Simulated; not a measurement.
System: N2O2 (charge 0, singlet). SMILES: N#[O+].[N-]=O
Coordinates optimised at B3LYP-D3(BJ)/def2-TZVP:
```
N
O 1 1.1464
N 1 1.9797 2 101.09
O 3 1.1464 1 101.09 2 0.00
```
Charge 0, spin multiplicity 1.

Parts of the frozen-core correlation energy in STO-3G (hartree). Frozen orbitals: 4; correlated occupied orbitals by spin: 11 and 11; virtual: 5 and 5. No spin-orbit coupling. No relativistic terms. The restricted reference is unstable. The program attaches cautions to this run: other roots.

```json
[
 {"term": "reference (HF)", "value": "-254.95936"},
 {"term": "MP2 opposite-spin", "value": "-0.22537"},
 {"term": "MP2 same-spin", "value": "-0.06287"},
 {"term": "CCSD correlation", "value": "-0.31987"},
 {"term": "(T)", "value": "-0.02038"},
 {"term": "FCI minus CCSD(T)", "value": "-0.00215"},
 {"term": "T1 diagnostic", "value": "0.015"},
 {"term": "largest doubles amplitude", "value": "0.352"}
]
```
